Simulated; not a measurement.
Reactions of CH6BFSn (`FC[BH][SnH3]`).

Calculated with an electronic-structure code (gas phase, PBE0-D4/def2-TZVP geometries, no zero-point term in ΔE). CCSD(T)/CBS adds triple-zeta CCSD(T) − MP2 to the extrapolated MP2 energy (def2 sets, frozen cores). This one scheme is used for every species. Functionals use def2-TZVPP. B3LYP here is the variant with VWN-RPA as its local correlation; programs differ in this. Elements past krypton have def2 core potentials. For Ge, I, Sn outer-core shells are correlated without core-valence functions, which leaves a few kJ/mol of doubt a bond. Scalar relativity is left out up to krypton. One conformer a species, not always the lowest.

| reaction | CCSD(T)/CBS(def2) (eV) |
| --- | --- |
| `FC[BH][SnH3]` + `CC1=CO1` → `CBCF` + `[SnH3][C]1=CO1` | -0.45 |
| `FC[BH][SnH3]` + `C=C[O][AlH][OH]` → `C=C[O][AlH][SnH3]` + `OBCF` | -0.47 |
| `FC[BH][SnH3]` + `C[SiH](C)I` → `C[SiH](C)[SnH3]` + `FCBI` | -0.03 |
| `FC[BH][SnH3]` + `[OH][GeH2][F]` → `FBCF` + `[OH][GeH2][SnH3]` | -1.11 |
| `FC[BH][SnH3]` + `NCBCl` → `NBCF` + `ClB[CH2][SnH3]` | -2.59 |
| `FC[BH][SnH3]` + `CF` → `FCBCF` + `[SnH4]` | ? |
| `FC[BH][SnH3]` + `CC[NH][AlH2]` → `CC[BH][SnH3]` + `FC[NH][AlH2]` | ? |
| `FC[BH][SnH3]` + `COBO` → `OB[O][SnH3]` + `CBCF` | -1.44 |
| `FC[BH][SnH3]` + `NC1(F)C=N1` → `N[BH][SnH3]` + `FCC1(F)C=N1` | -1.70 |
| `FC[BH][SnH3]` + `B/N=C\OCC` → `CC[O][SnH3]` + `BN=CBCF` | ? |

**Question.** Fill in the missing values. (Estimate.)

**Answer.** Computed: `FC[BH][SnH3]` + `CF` → `FCBCF` + `[SnH4]`: -0.02 eV; `FC[BH][SnH3]` + `CC[NH][AlH2]` → `CC[BH][SnH3]` + `FC[NH][AlH2]`: -0.33 eV; `FC[BH][SnH3]` + `B/N=C\OCC` → `CC[O][SnH3]` + `BN=CBCF`: -0.49 eV.

Largest T1 diagnostic: 0.029, for `CC1=CO1`, so its coupled-cluster energy is less sure.

Wall-clock times of runs on species here (5 to 14 atoms): PBE0-D4/def2-TZVPP single point (30 runs), 0.55 to 4.5 s each on 2 to 4 threads, plus one NVIDIA H100 GPU for 2 of the runs; CCSD(T)/def2-TZVPP single point (30 runs), 1.5 s to 10 min each on 2 to 4 threads, plus one NVIDIA H100 GPU for 3 of the runs. They ran on various AMD EPYC, Arm Neoverse and Intel Xeon processors (where recorded). Some hosts and some GPUs were shared, so the times are rough. The program was a development build.
